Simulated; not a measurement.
Values are calculated unless marked as measured or tabulated.
Excited configurations of Th IV: one electron is placed in a higher orbital outside [Rn]. The ground configuration is [Rn] 5f1. Code: a radial shooting solver on a logarithmic mesh with Libxc functionals. Model: scalar-relativistic Kohn-Sham, PBEsol, spin-polarised, spherical densities, point nucleus; open shells are filled with parallel spins first (spin-orbit coupling, left out, can overturn this in heavy ions). Excitation = E - E(ground); binding = E(ion) - E, where the ion is the core of charge +4; n* = 4/sqrt(2 binding) in atomic units, and the quantum defect is n - n*.

| outer orbital | excitation (eV) | binding (eV) | n* | eigenvalue (eV) |
|---|---|---|---|---|
| 6d | 2.150 | 27.318 | 2.823 | -23.216 |
| 6f | 16.232 | 13.236 | 4.056 | -11.347 |
| 7s | 3.306 | 26.161 | 2.885 | -23.226 |
| 7p | 9.175 | 20.292 | 3.275 | -18.033 |
| 7d | 15.267 | 14.201 | 3.915 | -12.568 |
| 7f | 20.701 | 8.767 | 4.983 | -7.669 |

The Delta-SCF ionisation energy is 29.468 eV (NIST Atomic Spectra Database: 28.65 eV, measured). Self-interaction in the functional shifts the binding energies and quantum defects, so they are the method's values and not measured ones. Open shells are spherical and high-spin; term and fine-structure splittings are not resolved. Spin-orbit splitting is averaged out at the scalar-relativistic level.

Timing: 8 timed runs behind this took 0.33 to 0.44 s of wall time each (median 0.36 s), on one thread (processor not recorded).
